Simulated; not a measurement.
An input meant for [WS4]2- (WS₄²⁻) (charge -2, singlet).

```yaml
crystal:
  periodic: [false, false, false]
  atoms:
    - {symbol: W, position_ang: [0.000053, -0.000011, -0.000024]}
    - {symbol: S, position_ang: [0.010446, -0.017539, 2.218381]}
    - {symbol: S, position_ang: [2.088190, 0.010292, -0.749602]}
    - {symbol: S, position_ang: [-1.053435, 1.815219, -0.719701]}
    - {symbol: S, position_ang: [-1.045255, -1.807962, -0.749043]}
basis:
  gaussian: {orbitals: def2-mTZVP, fitting: {mean_field: cc-pVTZ-jkfit}}
total_charge: -2
hamiltonian: {xc: {name: HF}}
correlation: {method: mp2, frozen_orbitals: {W: 0}}
scf: {omitted_lower_state_checks: [starts]}
```

```sh
$ dft run in.yaml --threads 2 --pin off --events-out ev --progress --plain --max-ram 4352MiB
```

Output, abridged:

```
Functional definition: HF
Error: "frozen_orbitals" has no count for S
```

Q: Something in this input is off. What?

A: Frozen orbitals are typed for one element alone, and the program wants a count for each (the count typed has to fit that element's core, too). The program refused the input.

Cost: the calculation behind this (5 atoms in its input) lasted 0.05 s of wall time on 2 threads of Intel Xeon Platinum 8375C. The host was shared, so the time is rough. The program was a development build.
